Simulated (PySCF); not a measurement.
CaF (SMILES [F][Ca]), doublet, at a GFN2-xTB geometry (such geometries of metal compounds can be far from the true shape) (the spin is typed, not shown lowest); PBE/6-311G** (PySCF).

Starting point, a job that works:

Here is a job for PySCF.
```python
from pyscf import gto, scf, dft

mol = gto.Mole()
mol.atom = '''
    Ca   -0.00000000   -0.00000000   -0.57526226
    F     0.00000000    0.00000000    1.27836059
'''
mol.basis = '6-311g**'
mol.spin = 1
mol.verbose = 4
mol.build()

mf = dft.UKS(mol)
mf.xc = 'pbe'
mf.kernel()
```

It converges to -777.18813 Eh.

Edit:
```diff
-    F     0.00000000    0.00000000    1.27836059
+F     0.00000000    0.00000000
 '''
```

Problem. What happens when this is run?

Solution. The z coordinate of atom 2 was lost. The program stops before any SCF cycle: `ValueError: Coordinates error in F     0.00000000    0.00000000`.

Edit:
```diff
 mf.xc = 'pbe'
+mf.max_cycle = 2
 mf.kernel()
```

Problem. Predict the outcome of the edited job.

Solution. max_cycle is too small for the SCF. The run doesn't converge: `SCF not converged.`.

Edit:
```diff
 mf = dft.UKS(mol)
-mf.xc = 'pbe'
+mf0 = mf
+mf = mf0.density_fit(auxbasis='def2-universal-jkfit')
+mf0.xc = 'pbe'
 mf.kernel()
```

Problem. What does the program do after this edit?

Solution. xc was set on the first object after density_fit() had made a second one. The run ends without an error, but with the wrong result: -775.04746 Eh against -777.18813 Eh for the correct input (2.14 Eh). Signs: functional in use LDA,VWN in place of pbe.

Edit:
```diff
 mol.basis = '6-311g**'
-mol.spin = 1
+mol.spin = 3
 mol.build()
```

Problem. What happens when this is run?

Solution. The spin was typed as 3, another state of the same parity. The run ends without an error, but with the wrong result: -776.85809 Eh against -777.18813 Eh for the correct input (207.1 kcal/mol). Signs: electrons (alpha, beta) 16, 13 in place of 15, 14; <S^2> 3.75 in place of 0.75.
